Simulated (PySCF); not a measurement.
## Working out the ionisation energy of Po

Po [Xe] 4f14 5d10 6s2 6p4 (3P) → Po⁺ [Xe] 4f14 5d10 6s2 6p3 (4S). Computed with PySCF 2.14 in x2c-QZVPPall (16s10p9d6f1g, 142 functions), with the spin-free X2C one-electron Hamiltonian (Gaussian nucleus). Frozen: [Kr] 4d10 4f14. Energies in hartree (1 hartree = 27.21139 eV):

```json
{"part": "UHF", "Po (lower)": "-22191.834267", "Po⁺ (upper)": "-22191.566803"}
{"part": "MP2 opposite-spin", "Po (lower)": "-0.449459", "Po⁺ (upper)": "-0.424595"}
{"part": "MP2 same-spin", "Po (lower)": "-0.247758", "Po⁺ (upper)": "-0.241085"}
```

**Question.** What does Hartree-Fock give?

**Answer.** (-22191.566803) − (-22191.834267) = 0.267464 hartree = 7.278 eV.

**Question.** What do MP2 and SCS-MP2 (6/5 opposite-spin, 1/3 same-spin) give?

**Answer.** The opposite-spin parts differ by 0.677 eV and the same-spin parts by 0.182 eV. MP2: 7.278 + (0.677) + (0.182) = 8.137 eV. SCS-MP2: 7.278 + 1.2 × (0.677) + (0.182)/3 = 8.151 eV.

Reference: 8.418 eV (measured; NIST Atomic Spectra Database, ionization energies), between the lowest levels; spin-orbit coupling is absent from the calculation.

What remains against the reference includes basis incompleteness, the frozen core and correlation beyond second order.
